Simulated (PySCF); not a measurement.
## Correlation energy of Cr²⁺ (chromium, charge +2)

[Ar] 3d4, high-spin 5D determinant. Computed with PySCF 2.14 in aug-cc-pwCVTZ-DK (10s9p7d4f3g, 127 functions), with scalar relativity by spin-free X2C-1e. Frozen: [Ar]; 4 electrons correlated.

```csv
level,correlation energy (mhartree)
CCSD,-49.52
(T),-0.47
CCSD(T),-49.99
```

Diagnostics: T1 = 0.0035, D1 = 0.0051, largest double amplitude 0.016.

Question: Is a single reference adequate?

Answer: Yes: T1 lies below 0.03 and no double amplitude reaches 0.07.

Timing: the PySCF run behind this needed 52 s of wall time on one thread of Arm Neoverse V1. The host was shared with other jobs. Work shared with other runs, such as the integrals, isn't counted.
